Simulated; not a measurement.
The numbers below are computed, except where a source is named.
Lr+, 102 electrons, occupied as [Xe] 4f14 5d10 5f14 6p6 7s2 7p2 (not the ground configuration).

Level of theory: scalar-relativistic Kohn-Sham, HCTH/407, spin-polarised, spherical densities, finite nucleus; open shells are filled with parallel spins first (spin-orbit coupling, left out, can overturn this in heavy ions); Fermi nuclear charge, rms radius 5.95 fm (estimated from 0.836 A^(1/3) + 0.57 fm) (a radial shooting solver on a logarithmic mesh with Libxc functionals).

Energy parts (Ry):
part                        energy
total                  -75007.9052
kinetic                 93206.6865
electron-nucleus      -194315.3068
Hartree                 27299.6613
exchange-correlation    -1198.9462

Orbitals (lengths in bohr, moments of r in powers of bohr):
| orbital | occ. | eigenvalue (Ry) | <r^2> |
|---|---|---|---|
| 1s up | 1 | -11299.01 | 0.0001870 |
| 1s down | 1 | -11299.01 | 0.0001870 |
| 2s up | 1 | -2213.724 | 0.002748 |
| 2s down | 1 | -2213.724 | 0.002748 |
| 2p up | 3 | -1754.756 | 0.002640 |
| 2p down | 3 | -1754.755 | 0.002640 |
| 3s up | 1 | -579.9761 | 0.01768 |
| 3s down | 1 | -579.9754 | 0.01768 |
| 3p up | 3 | -455.6735 | 0.01998 |
| 3p down | 3 | -455.6727 | 0.01998 |
| 3d up | 5 | -366.2454 | 0.01683 |
| 3d down | 5 | -366.2446 | 0.01683 |
| 4s up | 1 | -158.4759 | 0.07970 |
| 4s down | 1 | -158.4750 | 0.07970 |
| 4p up | 3 | -118.0453 | 0.09646 |
| 4p down | 3 | -118.0442 | 0.09646 |
| 4d up | 5 | -83.94353 | 0.1040 |
| 4d down | 5 | -83.94238 | 0.1040 |
| 4f up | 7 | -50.09936 | 0.09688 |
| 4f down | 7 | -50.09822 | 0.09688 |
| 5s up | 1 | -38.50343 | 0.3199 |
| 5s down | 1 | -38.50114 | 0.3199 |
| 5p up | 3 | -25.39960 | 0.4172 |
| 5p down | 3 | -25.39749 | 0.4172 |
| 5d up | 5 | -13.53245 | 0.5556 |
| 5d down | 5 | -13.52957 | 0.5555 |
| 5f up | 7 | -2.67270 | 1.057 |
| 5f down | 7 | -2.66828 | 1.055 |
| 6s up | 0 | -6.92581 | 1.474 |
| 6s down | 0 | -6.91903 | 1.475 |
| 6p up | 3 | -3.73489 | 2.291 |
| 6p down | 3 | -3.73255 | 2.283 |
| 6d up | 0 | -1.16585 | 5.333 |
| 6d down | 0 | -1.13202 | 5.061 |
| 7s up | 1 | -1.23820 | 8.946 |
| 7s down | 1 | -1.14594 | 9.217 |
| 7p up | 2 | -0.69164 | 15.18 |
| 7p down | 0 | -0.63985 | 18.92 |

The highest occupied level is 7p up at -9.410 eV. The configuration is held as typed, so some empty levels lie below it. The spin density at the nucleus is -52.04 e/bohr^3 (1s -1.52, 2s 0.35, 3s 0.31, 4s 0.09, 5s 0.70, 7s -51.97). Summed over all electrons, <r^2> = 89.22 bohr^2, which gives a Langevin (diamagnetic) susceptibility term of -70.7 x 10^-6 cm^3/mol. The density falls to 0.001 e/bohr^3 at r = 5.12 bohr. Spin moment in Bohr magnetons: 2.

Timing: the calculation behind this took 0.48 s of wall time on one thread (processor not recorded).
